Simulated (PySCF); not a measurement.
ClCu (SMILES [Cl][Cu]), singlet, geometry from GFN2-xTB (such geometries of metal compounds can be far from the true shape); M06/6-31G* (PySCF).

A correct input:

PySCF was given this input:
```python
from pyscf import gto, scf, dft

mol = gto.M(
    atom='''
Cu   -0.00000000   -0.00000000   -0.75781346
Cl    0.00000000    0.00000000    1.29274060
''',
    basis='6-31g*',
    verbose=4,
)

mf = dft.RKS(mol)
mf.xc = 'm06'
mf.kernel()
```

It converges to -2100.33605 Eh.

Edit:
```diff
     atom='''
-Cu   -0.00000000   -0.00000000   -0.75781346
+Cu   -0.00000000   -0.00000000
```

Problem. What happens when this is run?

Solution. The z coordinate of atom 1 was lost. The program stops before any SCF cycle: `ValueError: Zmatrix format error at L1 Cl    0.00000000    0.00000000    1.29274060`.

Edit:
```diff
     atom='''
-Cu   -0.00000000   -0.00000000   -0.75781346
-Cl    0.00000000    0.00000000    1.29274060
+Cu   -0.00000000   -0.00000000   -1.43205989
+Cl    0.00000000    0.00000000    2.44292568
 ''',
```

Problem. What happens when this is run?

Solution. Coordinates in bohr were typed where the program reads ångström. The run ends without an error, but with the wrong result: -2100.19800 Eh against -2100.33605 Eh for the correct input (86.6 kcal/mol). Signs: nuclear repulsion 67.33 Eh in place of 127.23 Eh.

Edit:
```diff
     basis='6-31g*',
+    charge=1,
 )
```

Problem. What happens when this is run?

Solution. The charge was typed as 1. The program stops before any SCF cycle: `RuntimeError: Electron number 45 and spin 0 are not consistent`.

Edit:
```diff
     basis='6-31g*',
+    max_memory=4,
 )
```

Problem. What happens when this is run?

Solution. max_memory was typed in GB, but PySCF reads MB. The program accepts it and gives the same energy as the correct input, -2100.33605 Eh, so here the slip does no harm.
